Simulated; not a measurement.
Reactions of CH$_{6}$AlNO, SMILES `C[NH][AlH][OH]`.

Computed with an electronic-structure code on PBE0-D4/def2-TZVP structures; ΔE is electronic, products minus reactants. CCSD(T)/CBS adds triple-zeta CCSD(T) − MP2 to the extrapolated MP2 energy (def2 sets, frozen cores). This one scheme is used for every species. Triplets are unrestricted, without spin–orbit coupling. For Se outer-core shells are correlated without core-valence functions, which leaves a few kJ/mol of doubt a bond. Scalar relativity is left out up to krypton. Each species was taken in one conformer, which may not be the lowest.

**Question.** Order these by ΔE at CCSD(T)/CBS, lowest first. (Best estimate.)
A. `C[NH][AlH][OH]` + CH₃SH → `[OH][AlH][CH2]S` + CH₃NH₂
B. `C[NH][AlH][OH]` + HCl → `C[NH][AlH][Cl]` + H₂O
C. `C[NH][AlH][OH]` + H₂ → `C[NH][AlH2]` + H₂O
D. `C[NH][AlH][OH]` + `C[SeH]` → `C[Se][AlH][OH]` + CH₃NH₂
E. `C[NH][AlH][OH]` + H₂S → `C[NH][AlH][SH]` + H₂O
F. `C[NH][AlH][OH]` + `C#CN` → `C#CNC` + `[NH2][AlH][OH]`
G. `C[NH][AlH][OH]` → `[CH2]` (triplet) + `[NH2][AlH][OH]`

**Answer.** B (-9.1 kcal/mol), D (-6.9 kcal/mol), F (-4.0 kcal/mol), E (+4.2 kcal/mol), A (+21.5 kcal/mol), C (+27.3 kcal/mol), G (+93.1 kcal/mol).

Largest T1 diagnostic: 0.012, for `C#CN`.

Wall-clock times of runs on species here (2 to 10 atoms): PBE0-D4/def2-TZVP relaxation (17 runs), 0.15 s to 1.7 min each; PBE0-D4/def2-TZVP vibrational analysis (16 runs), 0.15 s to 5.3 min each. They ran on 2 to 4 threads of various AMD EPYC, Arm Neoverse and Intel Xeon processors (where recorded). Some hosts were shared, and the program was a development build.
